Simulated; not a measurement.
CuBr2(NCMe)2 (C4H6Br2CuN2). Charge 0, multiplicity 2. Geometry PBE-D4/def2-SVP.

Cartesian coordinates in Å:
```
Cu 0.682 -0.800 0.737
Br 2.246 -0.456 2.461
N -0.564 0.717 1.278
C -1.057 1.505 1.985
C -1.618 2.469 2.914
H -1.038 2.447 3.859
H -2.676 2.223 3.137
H -1.569 3.491 2.488
Br 0.673 -3.152 0.825
N 0.619 -0.670 -1.292
C 0.724 -1.040 -2.395
C 0.866 -1.574 -3.737
H 0.000 -1.286 -4.366
H 0.919 -2.680 -3.684
H 1.793 -1.193 -4.209
```

The 6-31G sets use Cartesian d functions. LC-ωPBE has ω = 0.4 bohr⁻¹. B3LYP takes the VWN-RPA correlation.

(1) Estimate the α-spin orbital energies around the gap (eV) with PBE-D4/def2-SVP, r2SCAN-D4/def2-TZVP, B3LYP-D4/6-31G, PBE0-D4/def2-TZVP, LC-ωPBE/def2-TZVP.

Results:

(1) 
```csv
orbital,PBE-D4/def2-SVP,r2SCAN-D4/def2-TZVP,B3LYP-D4/6-31G,PBE0-D4/def2-TZVP,LC-ωPBE/def2-TZVP
HOMO−5,-6.04,-6.74,-7.72,-8.22,-10.94
HOMO−4,-5.35,-5.96,-6.52,-6.93,-9.60
HOMO−3,-5.12,-5.73,-6.30,-6.75,-9.41
HOMO−2,-5.02,-5.67,-6.30,-6.73,-9.34
HOMO−1,-5.00,-5.60,-6.07,-6.51,-9.17
HOMO,-4.81,-5.40,-5.74,-6.24,-8.82
LUMO,-1.31,-1.35,-0.89,-0.60,1.75
LUMO+1,-1.23,-1.28,-0.77,-0.53,1.84
LUMO+2,-1.19,-1.19,-0.65,-0.43,1.94
LUMO+3,-1.10,-1.08,-0.55,-0.31,2.10
LUMO+4,-0.04,0.28,0.85,0.27,2.27
LUMO+5,0.38,0.56,1.13,0.47,2.52
β HOMO,-4.81,-5.35,-5.75,-6.18,-8.79
β LUMO,-4.18,-4.43,-3.27,-3.48,-1.63
```

Wall times with 15 atoms in the input: PBE-D4/def2-SVP single point, 5.5 s; B3LYP-D4/6-31G single point, 10 s; r2SCAN-D4/def2-TZVP single point, 27 s; PBE0-D4/def2-TZVP single point, 32 s; LC-wPBE/def2-TZVP single point, 51 s. They ran on 4 threads of Arm Neoverse V2. The times give a sense of scale, and aren't a controlled comparison. The hosts were shared, and the program was a development build.
